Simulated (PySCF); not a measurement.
Structure problem from calculated spectra and properties.

Formula: CH12SSi4.

* Polarisability: 154.1 au [CAM-B3LYP/def2-SVPD]
* Dipole: 1.37 D [CAM-B3LYP/def2-SVPD]
* 1H NMR: chemical shifts (computed TMS as zero) by class: 4.80 (1 H), 3.67 (3 H), 3.62 (3 H), 3.50 (1 H), 3.34 (1 H), 1.99 (3 H) ppm [GIAO PBE0/pcSseg-1]
* 13C NMR: chemical shifts (computed TMS as zero) by class: 15.3 (1 C) ppm [GIAO PBE0/pcSseg-1]
* NMR, other nuclei: isotropic shieldings of nuclei other than C and H, by class: 397 (1 Si), 459 (1 Si), 463 (1 Si), 481 (1 Si), 703 (1 S) ppm [GIAO PBE0/pcSseg-1]
* Triplet: lowest triplet excitation (Tamm–Dancoff): 4.37 eV [TDA CAM-B3LYP/def2-SVPD]
* UV, strongest line: among the 8 lowest singlet transitions: S8 at 6.59 eV (188 nm, f = 0.099) [TDDFT CAM-B3LYP/def2-SVPD]
* Rotational structure: rotational constants A, B, C: 1.496, 0.632, 0.513 GHz [GFN2-xTB]
* UV, first state: lowest singlet excitation: 4.71 eV (263 nm, f = 0.012) [TDDFT CAM-B3LYP/def2-SVPD]

Electronic properties: PySCF, gas phase, density fitting. Levels stand in brackets. Isolated species at its GFN2-xTB geometry (one conformer only). GFN2-xTB frequencies show an imaginary mode (33i cm⁻¹), so this geometry is no minimum at that level. Each NMR value is the plain mean over a class of atoms that symmetry, rotation or inversion makes alike.

Problem. Give a SMILES that accounts for the data.

Solution. Numbering: `[CH3:1][S:2][Si@@H:3]([SiH3:4])[SiH2:5][SiH3:6]`. Its formula, CH12SSi4, gives 0 degrees of unsaturation, so no ring and no π bond. The one carbon: S-methyl carbon [C1] (15.3 ppm). Hydrogen classes from least to most shielded: 1 H on an SiH silicon, Si3 (4.80 ppm), 3 H on an SiH3 silicon, Si4 (3.67 ppm), 3 H on an SiH3 silicon, Si6 (3.62 ppm), 1 H on an SiH2 silicon, Si5 (3.50 ppm), 1 H on an SiH2 silicon, Si5 (3.34 ppm), 3 H on an S-methyl carbon, C1 (1.99 ppm). The other shieldings belong to: 397 ppm, SiH silicon [Si3]; 459 ppm, SiH3 silicon [Si4]; 463 ppm, SiH3 silicon [Si6]; 481 ppm, SiH2 silicon [Si5]; 703 ppm, sulfur bonded to C and Si [S2]. The optimised geometry has point group C1 and is an asymmetric top. Structure: `CS[Si@@H]([SiH3])[SiH2][SiH3]`. Computed isomers that give other values at the same levels: `CS[SiH2][SiH2][SiH2][SiH3]` (smallest rotational constant: 0.540 GHz; this holds for the one conformer computed). The assignments are read from this structure; whether some other isomer fits the data as well wasn't checked. The mirror image fits equally.

Shape of the structure used: `[CH3:1][S:2][Si@@H:3]([SiH3:4])[SiH2:5][SiH3:6]`: C1–S2–Si3–Si4 -60°, S2–Si3–Si5–Si6 98°.

Wall times with 18 atoms in the input: PBE0/pcSseg-1 NMR shielding, 31 s on one thread of Arm Neoverse V1; TDDFT PBE0/def2-SVPD, 48 s on one thread (processor not recorded); TDDFT CAM-B3LYP/def2-SVPD, 72 s on one thread of Arm Neoverse V2. Each time covers all that its run computed. Some hosts were shared, so the times are rough.
